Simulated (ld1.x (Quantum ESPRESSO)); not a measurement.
## Building the PAW potential for Si (LDA (PZ), non-relativistic).

The input file (ld1.x (Quantum ESPRESSO) 7.5):

```
&input
   title='Si', zed=14., rel=0, dft='PZ', iswitch=3,
   config='[Ne] 3s2 3p1.5',
   nld=2, rlderiv=1.70, eminld=-3.0, emaxld=5.0, deld=0.02
 /
 &inputp
   pseudotype=3, lpaw=.true., tm=.true., lloc=-1, rcloc=1.40,
   nlcc=.true.,
   which_augfun='BG', rmatch_augfun=0.85,
   file_pseudopw='Si.UPF', file_wfcaegen='ae.wfc', file_wfcncgen='nc.wfc', file_beta='beta', file_chi='chi', file_wfcusgen='us.wfc'
 /
4
3S  1  0   2.00   0.00  1.00  1.35  0.0
3S  1  0   0.00   3.05  1.00  1.35  0.0
3P  2  1   1.50   0.00  1.40  1.55  0.0
3P  2  1   0.00   1.15  1.40  1.55  0.0
 &test
   configts(1)='3s2 3p1.5'
 /
```

Command:

```bash
ld1.x < Si.in > Si.out
```

The program printed (shortened: banner, matrices, multipoles, cross overlaps and the repeated all-electron block are left out):

```
[... start of the log left out ...]
     [... 1 repeated lines left out ...]
     WARNING: using Bloechl style augmentation functions is not a good idea, as analytical overlap are not implemented in pwscf: use BESSEL or GAUSS instead.
     [... 1 repeated lines left out ...]
     WARNING: using Bloechl style augmentation functions is not a good idea, as analytical overlap are not implemented in pwscf: use BESSEL or GAUSS instead.
     [... 1 repeated lines left out ...]
     WARNING: using Bloechl style augmentation functions is not a good idea, as analytical overlap are not implemented in pwscf: use BESSEL or GAUSS instead.
     [... 1 repeated lines left out ...]
     WARNING: using Bloechl style augmentation functions is not a good idea, as analytical overlap are not implemented in pwscf: use BESSEL or GAUSS instead.
     [... 1 repeated lines left out ...]
     WARNING: using Bloechl style augmentation functions is not a good idea, as analytical overlap are not implemented in pwscf: use BESSEL or GAUSS instead.
     [... 1 repeated lines left out ...]
     WARNING: using Bloechl style augmentation functions is not a good idea, as analytical overlap are not implemented in pwscf: use BESSEL or GAUSS instead.
     [... 1 repeated lines left out ...]
     WARNING: using Bloechl style augmentation functions is not a good idea, as analytical overlap are not implemented in pwscf: use BESSEL or GAUSS instead.
     [... 1 repeated lines left out ...]
     WARNING: using Bloechl style augmentation functions is not a good idea, as analytical overlap are not implemented in pwscf: use BESSEL or GAUSS instead.
     [... 1 repeated lines left out ...]
     WARNING: using Bloechl style augmentation functions is not a good idea, as analytical overlap are not implemented in pwscf: use BESSEL or GAUSS instead.
     [... 1 repeated lines left out ...]
     WARNING: using Bloechl style augmentation functions is not a good idea, as analytical overlap are not implemented in pwscf: use BESSEL or GAUSS instead.
     [... 1 repeated lines left out ...]
     WARNING: using Bloechl style augmentation functions is not a good idea, as analytical overlap are not implemented in pwscf: use BESSEL or GAUSS instead.
     [... 1 repeated lines left out ...]
     WARNING: using Bloechl style augmentation functions is not a good idea, as analytical overlap are not implemented in pwscf: use BESSEL or GAUSS instead.
     [... 1 repeated lines left out ...]
     WARNING: using Bloechl style augmentation functions is not a good idea, as analytical overlap are not implemented in pwscf: use BESSEL or GAUSS instead.
     [... 1 repeated lines left out ...]
     WARNING: using Bloechl style augmentation functions is not a good idea, as analytical overlap are not implemented in pwscf: use BESSEL or GAUSS instead.
     Gaussians generated with zeta:    39.062500

 %%%%%%%%%%%%%%%%%%%%%%%%%%%%%%%%%%%%%%%%%%%%%%%%%%%%%%%%%%%%%%%%%%%%%%%%%%%%%%
     Error in routine new_paw_hamiltonian (1):
     negative rho
 %%%%%%%%%%%%%%%%%%%%%%%%%%%%%%%%%%%%%%%%%%%%%%%%%%%%%%%%%%%%%%%%%%%%%%%%%%%%%%

     stopping ...
```

The run stopped because the spherical valence density built from the smooth waves and the augmentation charge turned negative at some radius.

The run took about 0.96 s on one core of a shared server CPU.
